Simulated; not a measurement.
Results of a calculation; reference values are marked as such.
Question: All-electron atom: Og in [Rn] 5f14 6d10 7s2 7p6 (a chosen configuration; the ground configuration is not known). Code: a radial shooting solver on a logarithmic mesh with Libxc functionals. Model: Dirac Kohn-Sham, PBEsol, spin-unpolarised, spherical densities, finite nucleus; Fermi nuclear charge, rms radius 6.14 fm (estimated from 0.836 A^(1/3) + 0.57 fm). Some entries of the table are withheld. Estimate them.

orbital,occ.,eigenvalue (eV),<1/r> (bohr^-1)
1s1/2,2,(1),214.8
2s1/2,2,-46257.84,58.87
2p1/2,2,-45378.61,60.79
2p3/2,4,-30612.22,30.63
3s1/2,2,-12561.64,20.22
3p1/2,2,-12069.79,20.57
3p3/2,4,-8465.736,12.58
3d3/2,4,-7633.432,12.47
3d5/2,6,-7063.850,11.44
4s1/2,2,-3696.911,8.505
4p1/2,2,-3441.623,8.519
4p3/2,4,-2396.230,5.820
4d3/2,4,-1986.236,5.653
4d5/2,6,-1828.465,5.280
4f5/2,6,-1292.792,5.075
4f7/2,8,-1245.569,4.938
5s1/2,2,-1021.352,3.935
5p1/2,2,(2),3.862
5p3/2,4,(3),2.818
5d3/2,4,-412.4161,2.623
5d5/2,6,-370.2623,2.468
6s1/2,2,-218.2506,1.801
6p1/2,2,-171.1105,1.703
5f5/2,6,-157.0488,2.139
5f7/2,8,-147.2515,2.083
6p3/2,4,-96.5977,1.262
6d3/2,4,-39.1962,(4)
6d5/2,6,-32.2272,(5)
7s1/2,2,-27.0201,0.7319
7p1/2,2,(6),0.6269
7p3/2,4,(7),0.4256

Answer: 
(1) 1s1/2 eigenvalue (eV): -221484.7
(2) 5p1/2 eigenvalue (eV): -901.6509
(3) 5p3/2 eigenvalue (eV): -590.0125
(4) 6d3/2 <1/r> (bohr^-1): 1.038
(5) 6d5/2 <1/r> (bohr^-1): 0.9674
(6) 7p1/2 eigenvalue (eV): -14.6756
(7) 7p3/2 eigenvalue (eV): -5.5288

Timing: the calculation behind this needed 0.3 s of wall time on one thread of Arm Neoverse N1. The host was shared with other jobs.
